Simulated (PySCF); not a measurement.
`CC[C@@]1(CC(F)(F)F)O[C@@H]1F`. Method: PBE0-D3(BJ)/def2-SVP geometry optimisation, gas phase (PySCF).

```
atom  x, y, z in Å
C1    -1.8961   -1.0557    0.4595
C2    -1.1835    0.2838    0.5730
C3    -0.1159    0.4876   -0.4745
C4     1.0255   -0.4996   -0.5590
C5     1.8761   -0.5583    0.6834
F6     2.2508    0.6600    1.0839
F7     1.2322   -1.1290    1.7132
F8     2.9814   -1.2736    0.4694
O9    -0.6116    0.8791   -1.7719
C10    0.0997    1.8111   -1.0565
F11    1.3045    2.1358   -1.5614
H12   -1.2267   -1.8940    0.7012
H13   -2.2886   -1.2064   -0.5582
H14   -2.7448   -1.1057    1.1570
H15   -0.7279    0.3943    1.5699
H16   -1.9105    1.1037    0.4648
H17    1.6810   -0.2175   -1.3919
H18    0.6500   -1.5142   -0.7571
H19   -0.4329    2.7086   -0.7157
```

Question: Which two atoms are farthest apart?

Answer: F11···H14, 5.86 Å; the next longest distance is 5.77 Å.

Question: How far are the heavy atoms from their best plane (unweighted least squares)?

Answer: 0.583 Å rms; C1 0.21, C2 0.70, C3 0.04, C4 0.86, C5 0.05, F6 1.02, F7 0.39, F8 0.79, O9 0.69, C10 0.40, F11 0.13 Å (magnitudes).

Question: Work out the bond lengths C1–C2, C1–H12, C2–C3, C4–H17, C10–F11 in bohr.

Answer: For C1–C2 the difference vector is (0.7126, 1.3395, 0.1135) Å, of length 1.5215 Å. 1 bohr = 0.529177 Å. C1–C2 2.875; C1–H12 2.078; C2–C3 2.853; C4–H17 2.073; C10–F11 2.544 bohr.

Question: How far apart are these pairs, which share no bond: C4···H14, F8···H19, C10···H14, C10···H17, F11···H17, H14···H19?

Answer: C4···H14 4.187 Å (4 bonds apart); F8···H19 5.378 Å (5 bonds apart); C10···H14 4.637 Å (4 bonds apart); C10···H17 2.594 Å (3 bonds apart); F11···H17 2.389 Å (4 bonds apart); H14···H19 4.837 Å (5 bonds apart).

Question: What are the angles H12–C1–H13, C3–C2–H16, C2–C3–C10, C3–C10–H19?

Answer: From the scalar product of the two bond vectors; for H12–C1–H13 it is -0.3824 Å² over 1.0997 × 1.1011 Å², cos θ = -0.3158. H12–C1–H13 108.4°; C3–C2–H16 107.4°; C2–C3–C10 120.2°; C3–C10–H19 123.0°.

Question: What is the repulsion energy of the bare nuclei, Σ ZA·ZB/RAB?

Answer: 718.71 Eh over 171 pairs, with full nuclear charges and distances in bohr; the largest single term is 21.42 Eh (C5 with F8).

Question: Give the dihedral angles C4–C3–O9–C10, O9–C3–C10–F11, H14–C1–C2–C3.

Answer: C4–C3–O9–C10 -109° (anticlinal); O9–C3–C10–F11 -105° (anticlinal); H14–C1–C2–C3 -173° (antiperiplanar). Dihedral signs follow IUPAC: positive where, seen along the central bond, the front bond turns clockwise onto the rear one.

Question: Where is the centre of mass (commonest isotopes), and what is the radius of gyration?

Answer: Mass 172.051 u; centre at (0.746, 0.148, 0.000) Å; Rg = √(Σ m r²/M) = 2.198 Å. As Ia + Ib + Ic = 2 Σ m r², the three principal moments sum to 1663.0 u·Å².

Question: Write the matrix of distances between heavy atoms (Å, lower triangle).

Answer: 
```
C1    0.000
C2    1.521  0.000
C3    2.534  1.509  0.000
C4    3.144  2.603  1.511  0.000
C5    3.811  3.175  2.530  1.507  0.000
F6    4.531  3.492  2.839  2.355  1.336  0.000
F7    3.371  3.022  3.036  2.367  1.342  2.153  0.000
F8    4.882  4.448  3.686  2.341  1.334  2.156  2.151  0.000
O9    3.221  2.486  1.443  2.460  3.779  4.049  4.425  4.750  0.000
C10   3.808  2.576  1.462  2.538  3.435  3.246  4.195  4.489  1.373  0.000
F11   4.951  3.765  2.432  2.833  3.553  3.173  4.625  4.308  2.301  1.346  0.000
```

Stationary, but not proved a minimum. The numbers are those of one conformer.

The run took 79 s on one thread of an AMD EPYC 9R45, no GPU, shared host, and the process peaked at 0.90 GiB of memory. These figures are those of the optimisation.
